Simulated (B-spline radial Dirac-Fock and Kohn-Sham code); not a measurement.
# How the settings move the core levels of Cf³⁺

ΔSCF core binding energies without Breit or QED terms, calculated with a B-spline atomic structure program. Keys: rel is the Hamiltonian (dirac, or spin-free x2c and nr, where L3 and M5 stand for the whole 2p and 3d shells), method is hf or an exchange,correlation pair (spin-unpolarised, also for the hole states), nuc the nuclear model, radius_factor scales its radius, rmax is the box in bohr, h the logarithmic mesh step, order the B-spline order, points the quadrature points per cell, c_factor scales the speed of light, and damp, ndamp, maxit and tol steer the iteration. The run stops when the commutator error falls below 10·tol·max(1, Z/10), or the numerical noise floor, and the energy has settled to about 1e-8 Ha; the virial ratio is −V/T.

Base input:

```json
{"items": [{"Z": 98, "q": 3, "cfg": [[1, 0, 2], [2, 0, 2], [2, 1, 6], [3, 0, 2], [3, 1, 6], [3, 2, 10], [4, 0, 2], [4, 1, 6], [4, 2, 10], [4, 3, 14], [5, 0, 2], [5, 1, 6], [5, 2, 10], [5, 3, 9], [6, 0, 2], [6, 1, 6]], "A": 251, "rrms": 5.8435, "do": "settings", "holes": ["K", "L3", "M5"],
  "settings": [{"rel": "dirac", "method": "hf", "nuc": "fermi", "radius_factor": 1.0, "rmax": 45.0, "h": 0.3, "order": 8, "points": 10, "c_factor": 1.0, "maxit": 60, "damp": 0.5, "ndamp": 3, "tol": 1e-08}]}]}
```

The ground state converged in 11 iterations, with total energy -33057.97523 Ha, virial ratio 1.78840 and highest orbital energy -39.40 eV. ΔSCF binding energies: K (1s) 135893.4 eV, L3 (2p3/2) 20014.5 eV, M5 (3d5/2) 4293.5 eV.

Changes from the base run:

| changed setting | Δ total energy (Ha) | Δ K (eV) | Δ L3 (eV) | Δ M5 (eV) | iterations |
| --- | --- | --- | --- | --- | --- |
| rmax = 60.0 | 0.00000 | 0.00 | 0.00 | 0.00 | 11 |
| nuc = "gauss" | -0.34403 | +3.57 | -0.02 | -0.01 | 11 |
| damp = 0.8 | 0.00000 | 0.00 | 0.00 | 0.00 | 12 |
| nuc = "gauss"; h = 0.22; order = 5 | -0.34293 | +3.58 | -0.02 | 0.00 | 11 |
| rmax = 60.0; h = 0.22; damp = 0.8 | -0.00016 | 0.00 | 0.00 | 0.00 | 12 |
| h = 0.22 | -0.00016 | 0.00 | 0.00 | 0.00 | 11 |
| method = "rpbe,pbe" | ? | ? | ? | ? | ? |

Question: What does the change method = "rpbe,pbe" do?

Answer: The total energy moves by -16.80229 Ha and the binding energies by K +108.69 eV, L3 -62.55 eV, M5 -32.30 eV; the run takes 10 iterations.
